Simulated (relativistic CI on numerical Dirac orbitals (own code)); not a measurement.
**One change at a time: Og LVIII**

Base calculation: Dirac-Coulomb-Breit CI, separate exchange-only KLI orbitals for each configuration, model QED (radiative potential, 1s self-energy scaled to tabulated hydrogen-like ionisation energies up to Z = 110 and extrapolated), unscaled Slater integrals.

CI space (outside the closed core [Kr]): 4d¹⁰4f¹⁴5s, 4d¹⁰4f¹⁴5p, 4d¹⁰4f¹³5s², 4d¹⁰4f¹⁴5d, 4d¹⁰4f¹⁴5f, 4d¹⁰4f¹²5s5p², 4d¹⁰4f¹⁴5g, 4d¹⁰4f¹³5s5p, 4d¹⁰4f¹³5p², 4d¹⁰4f¹²5s²5p, 4d⁹4f¹⁴5s², 4d¹⁰4f¹²5s5d², 4d¹⁰4f¹⁴6s, 4d¹⁰4f¹³5p5d, 4d¹⁰4f¹³5s5d, 4d¹⁰4f¹²5s²5d. Levels of other configurations are missing.

The lowest level and the first level of each name with at least 55 % of one term (blank where a level has no safe partner in the second run):

```
                Level  Base (eV)  Shift (eV)
     4d¹⁰4f¹⁴5s ²S1/2       0.00        0.00
    4d¹⁰4f¹⁴5p ²P°1/2     126.83       +0.33
   4d¹⁰4f¹³5s² ²F°7/2     444.58       +1.34
   4d¹⁰4f¹³5s² ²F°5/2     495.11       +1.34
    4d¹⁰4f¹⁴5p ²P°3/2     529.50       +0.33
   4d¹⁰4f¹³5s5p ⁴G5/2     608.07       +1.66
     4d¹⁰4f¹⁴5d ²D3/2     720.39       +0.61
     4d¹⁰4f¹⁴5d ²D5/2     785.25       +0.61
  4d¹⁰4f¹³5s5p ⁴G11/2     963.29       +1.66
   4d¹⁰4f¹³5s5p ²D3/2     965.79       +1.66
   4d¹⁰4f¹³5s5p ⁴D1/2    1012.07       +1.66
   4d¹⁰4f¹³5s5p ⁴D3/2    1014.60       +1.66
    4d¹⁰4f¹⁴5f ²F°5/2    1015.16       +0.63
    4d¹⁰4f¹⁴5f ²F°7/2    1033.97       +0.63
     4d⁹4f¹⁴5s² ²D5/2    1037.72       +1.54
 4d¹⁰4f¹²5s²5p ²P°1/2    1042.68       +2.81
4d¹⁰4f¹²5s²5p ²K°13/2    1077.70       +2.81
4d¹⁰4f¹²5s²5p ²H°11/2    1079.19       +2.81
  4d¹⁰4f¹³5p² ²H°11/2    1098.79       +1.95
   4d¹⁰4f¹³5p² ²P°3/2    1098.94       +1.95
```

At this charge energies of transitions that change n are usually good to better than 1 %, and those within a shell (Δn = 0) to a few per cent.

Problem. One thing was changed in a second run, which moved the levels as shown. Which?
A. configuration mixing switched off
B. P86 correlation estimate
C. QED terms removed
D. Breit term removed

Solution. B. P86 correlation estimate. A correlation estimate moves all levels of a configuration together before mixing; mixed levels move by a weighted share.

LS names give the leading component of a level, which can be under half, so a name can repeat, a term be missing and a line seem to break the LS rules.

Cost: two timed runs behind this took 2.7 s of wall time each, on one thread (processor not recorded).
